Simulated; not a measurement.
All-electron atom: Bh+ in [Rn] 5f14 6d4 7s2. All-electron calculation, non-relativistic Kohn-Sham, TPSS, spin-polarised, spherical densities, point nucleus; open shells are filled with parallel spins first (spin-orbit coupling, left out, can overturn this in heavy ions); meta-GGA in the generalised Kohn-Sham scheme; relativity is left out, which matters for an element this heavy. Program: a radial shooting solver on a logarithmic mesh with Libxc functionals.

Unscreened Slater integrals over Kohn-Sham orbitals (hartree). They are taken over the spin-up orbitals.

\begin{tabular}{lr}
integral & value \\ \hline
F0(7s,7s) & 0.27591 \\
F0(7s,6d) & 0.32587 \\
G2(7s,6d) & 0.066074 \\
F0(7s,6p) & 0.34015 \\
G1(7s,6p) & 0.023215 \\
F0(7s,5f) & 0.35716 \\
G3(7s,5f) & 0.011798 \\
F0(6d,6d) & 0.47181 \\
F2(6d,6d) & 0.25160 \\
F4(6d,6d) & 0.16827 \\
F0(6d,6p) & 0.53192 \\
F2(6d,6p) & 0.27133 \\
G1(6d,6p) & 0.32434 \\
G3(6d,6p) & 0.20329 \\
F0(6d,5f) & 0.59291 \\
F2(6d,5f) & 0.16860 \\
F4(6d,5f) & 0.082280 \\
G1(6d,5f) & 0.056468 \\
G3(6d,5f) & 0.050780 \\
G5(6d,5f) & 0.040889 \\
F0(6p,6p) & 0.62894 \\
F2(6p,6p) & 0.34658 \\
F0(6p,5f) & 0.75133 \\
F2(6p,5f) & 0.27776 \\
G2(6p,5f) & 0.11691 \\
G4(6p,5f) & 0.095385 \\
F0(5f,5f) & 1.1451 \\
F2(5f,5f) & 0.58234 \\
F4(5f,5f) & 0.38710 \\
F6(5f,5f) & 0.28717 \\
\end{tabular}

Derived for the open shells (J is the average intra-shell exchange parameter used in DFT+U). 6d: Racah B = F2/49 - 5 F4/441 = 0.003227 hartree, C = 35 F4/441 = 0.01335 hartree, C/B = 4.14, F4/F2 = 0.669, J = (F2 + F4)/14 = 0.02999 hartree.

Cost: the calculation behind this took 0.38 s on one thread (processor not recorded).
